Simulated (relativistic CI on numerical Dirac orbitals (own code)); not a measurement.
Calculated levels, Rn XVII

Method of calculation: Dirac-Coulomb-Breit CI, separate exchange-only KLI orbitals for each configuration, model QED, unscaled Slater integrals (own radial code, finite nucleus).

Configurations in the expansion (outside the closed core [Kr] 4d10): 4f¹⁴5s²5p⁶5d², 4f¹⁴5s²5p⁶5d5f, 4f¹⁴5s²5p⁵5d³, 4f¹⁴5s²5p⁶5d6s, 4f¹⁴5s²5p⁶5f², 4f¹⁴5s²5p⁶5d5g, 4f¹⁴5s²5p⁶5d6p, 4f¹⁴5s5p⁶5d³, 4f¹⁴5s²5p⁶6s², 4f¹⁴5s²5p⁵5d²5f, 4f¹⁴5s²5p⁶5f6s, 4f¹⁴5s²5p⁶6s6p, 4f¹⁴5s²5p⁶5d6d, 4f¹⁴5s²5p⁶5f6p, 4f¹⁴5s²5p⁶5g², 4f¹⁴5s²5p⁶6p², 4f¹⁴5s²5p⁵5d²5g, 4f¹⁴5s5p⁶5d²5f, 4f¹⁴5s²5p⁵5d²6s, 4f¹⁴5s²5p⁶5d7s, 4f¹⁴5s²5p⁶5g6s, 4f¹⁴5s²5p⁶5d6f, 4f¹⁴5s²5p⁶5d7p, 4f¹⁴5s²5p⁶5f5g, 4f¹⁴5s²5p⁵5d²6p, 4f¹⁴5s²5p⁶5g6p, 4f¹⁴5s5p⁶5d²5g, 4f¹³5s²5p⁶5d³, 4f¹⁴5p⁶5d⁴, 4f¹⁴5p⁵5d⁵. Double excitations out of closed p, d and f shells are left out; levels of such configurations are missing from the list, as are those of other unlisted configurations, and high levels can miss mixing partners. Some configurations lack a partner that the ground configuration has and come out too high, among them 4f¹⁴5s²5p⁵5d²5f, 4f¹⁴5s²5p⁵5d²5g, 4f¹⁴5s5p⁶5d²5f, 4f¹⁴5s²5p⁵5d²6s, 4f¹⁴5s²5p⁵5d²6p.

The lowest level is 4f¹⁴5s²5p⁶5d² ³F2, with 79 % of that term; Hund's rules for 4f¹⁴5s²5p⁶5d² give ³F with J = 2, in agreement.

| No. | Configuration | Term | J | E (eV) | % | Landé g | jj configuration (%) |
| --- | --- | --- | --- | --- | --- | --- | --- |
| 1 | 4f¹⁴5s²5p⁶5d² | ³F | 2 | 0.0000 | 79 | 0.743 | 5d3/2^2 (97) |
| 2 | 4f¹⁴5s²5p⁶5d² | ³P | 0 | 3.9280 | 80 |  | 5d3/2^2 (94) |
| 3 | 4f¹⁴5s²5p⁶5d² | ³F | 3 | 5.4790 | 99 | 1.082 | 5d3/2 5d5/2 (99) |
| 4 | 4f¹⁴5s²5p⁶5d² | ³P | 2 | 7.4491 | 48 | 1.189 | 5d3/2 5d5/2 (97) |
| 5 | 4f¹⁴5s²5p⁶5d² | ¹G | 4 | 7.8361 | 51 | 1.119 | 5d3/2 5d5/2 (90) |
| 6 | 4f¹⁴5s²5p⁶5d² | ³P | 1 | 8.0346 | 99 | 1.500 | 5d3/2 5d5/2 (99) |
| 7 | 4f¹⁴5s²5p⁶5d² | ³F | 4 | 12.7201 | 51 | 1.129 | 5d5/2^2 (90) |
| 8 | 4f¹⁴5s²5p⁶5d² | ³P | 2 | 13.9197 | 49 | 1.231 | 5d5/2^2 (99) |
| 9 | 4f¹⁴5s²5p⁶5d² | ¹S | 0 | 19.2220 | 80 |  | 5d5/2^2 (94) |
| 10 | 5p⁵5d³(4F) | ⁵F° | 2 | 78.7666 | 29 | 1.137 | 5p3/2^3 5d3/2^3 (85) |
| 11 | 5p⁵5d³(4F) | ⁵D° | 1 | 79.3014 | 41 | 0.986 | 5p3/2^3 5d3/2^3 (79) |
| 12 | 5p⁵5d³(4F) | ⁵D° | 0 | 80.3182 | 77 |  | 5p3/2^3 5d3/2^3 (76) |
| 13 | 4f¹⁴5s²5p⁶5d6s | ³D | 1 | 80.7300 | 99 | 0.497 | 5d3/2 6s (99) |
| 14 | 5p⁵5d³(4F) | ⁵F° | 3 | 81.1244 | 31 | 1.122 | 5p3/2^3 5d3/2^3 (62) |
| 15 | 4f¹⁴5s²5p⁶5d6s | ³D | 2 | 81.1690 | 69 | 1.114 | 5d3/2 6s (98) |
| 16 | 5p⁵5d³(4P) | ⁵D° | 3 | 82.8856 | 34 | 1.291 | 5p3/2^3 5d3/2^2 5d5/2 (63) |
| 17 | 5p⁵5d³(4P) | ⁵S° | 2 | 83.3836 | 42 | 1.718 | 5p3/2^3 5d3/2^2 5d5/2 (85) |
| 18 | 5p⁵5d³(4F) | ⁵F° | 4 | 83.5651 | 39 | 1.256 | 5p3/2^3 5d3/2^2 5d5/2 (83) |
| 19 | 5p⁵5d³(2G) | ³F° | 2 | 84.6871 | 43 | 1.029 | 5p3/2^3 5d3/2^2 5d5/2 (90) |
| 20 | 5p⁵5d³(4F) | ⁵D° | 1 | 85.2148 | 38 | 0.886 | 5p3/2^3 5d3/2^2 5d5/2 (89) |
| 21 | 5p⁵5d³(4F) | ⁵G° | 5 | 85.2534 | 35 | 1.228 | 5p3/2^3 5d3/2^2 5d5/2 (78) |
| 22 | 5p⁵5d³(2G) | ³F° | 4 | 85.7448 | 32 | 1.225 | 5p3/2^3 5d3/2^2 5d5/2 (85) |
| 23 | 5p⁵5d³(2H) | ³G° | 3 | 85.7492 | 44 | 0.994 | 5p3/2^3 5d3/2^2 5d5/2 (89) |
| 24 | 5p⁵5d³(2G) | ³H° | 6 | 86.2639 | 44 | 1.176 | 5p3/2^3 5d3/2^2 5d5/2 (88) |
| 25 | 5p⁵5d³(4P) | ³P° | 0 | 86.6301 | 54 |  | 5p3/2^3 5d3/2^2 5d5/2 (73) |
| 26 | 4f¹⁴5s²5p⁶5d6s | ³D | 3 | 86.9301 | 99 | 1.333 | 5d5/2 6s (99) |
| 27 | 5p⁵5d³(4F) | ³G° | 4 | 87.3956 | 28 | 1.131 | 5p3/2^3 5d3/2^2 5d5/2 (79) |
| 28 | 4f¹⁴5s²5p⁶5d6s | ¹D | 2 | 87.8015 | 69 | 1.050 | 5d5/2 6s (98) |
| 29 | 5p⁵5d³(4F) | ³G° | 3 | 87.9036 | 22 | 1.187 | 5p3/2^3 5d3/2^2 5d5/2 (85) |
| 30 | 5p⁵5d³(2P) | ³S° | 1 | 88.0554 | 34 | 1.601 | 5p3/2^3 5d3/2^2 5d5/2 (87) |

Energies count from the lowest computed level; ° marks odd parity. Percentages are summed over parent terms; the parents shown are those of the largest component, closed shells are left out there. Filled j subshells are mostly left out of the jj labels.

The mean weight of the leading LS term, summed over parents, in these 30 levels is 55 %, and that of the leading jj configuration (from the same eigenvectors) 88 %, so jj coupling describes them better and the LS labels are nominal.

At this charge transitions that keep the count of f electrons are usually good to a few per cent. Terms inside the open d or f shell come out 10 to 20 % too wide with unscaled integrals. Levels that differ in their count of f electrons can be misplaced by several ten thousand cm⁻¹, since the correlation energy of f electrons is missing or only estimated; rates across such gaps can be off by orders of magnitude.

LS names give the leading component of a level, which can be under half, so a name can repeat, a term be missing and a line seem to break the LS rules.

The calculation behind this needed 6.5 s on one thread of Intel Xeon Platinum 8259CL (Skylake/Cascade Lake). The host was shared with other jobs.
